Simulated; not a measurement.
`CO[Si]([SiH3])(Cl)Cl` + `FC[NH][AlH][SH]` → `[SiH3]C[NH][AlH][SH]` + `CO[Si](F)(Cl)Cl`  (redistribution)

Program: an electronic-structure code. Geometries: PBE0-D4/def2-TZVP. ΔE: electronic, gas phase. CCSD(T)/CBS adds triple-zeta CCSD(T) − MP2 to the extrapolated MP2 energy (def2 sets, frozen cores). Each species was taken in one conformer, which may not be the lowest.

```tsv
level	ΔE (kcal/mol)
MP2/def2-TZVPP	-44.1
CCSD(T)/def2-TZVPP	-41.5
```

**Question.** What does CCSD(T)/CBS give? (An estimate is asked.)

**Answer.** The calculation gave: -42.1 kcal/mol. The listed levels differ from it by -2.0, 0.6 kcal/mol.

Largest T1 diagnostic among the species: 0.012.

From PBE to PBE0 (25 % exact exchange), in def2-TZVPP and without D4, ΔE moves by −2.3 kcal/mol.

CCSD(T)/CBS has its own doubt, a few kJ/mol and more with outer-core shells, so smaller differences from it don't rank the levels.

Wall-clock time of a run on species here: PBE0-D4/def2-TZVP vibrational analysis, 1.7 min. It ran on 4 threads (processor not recorded). Development build of the program.
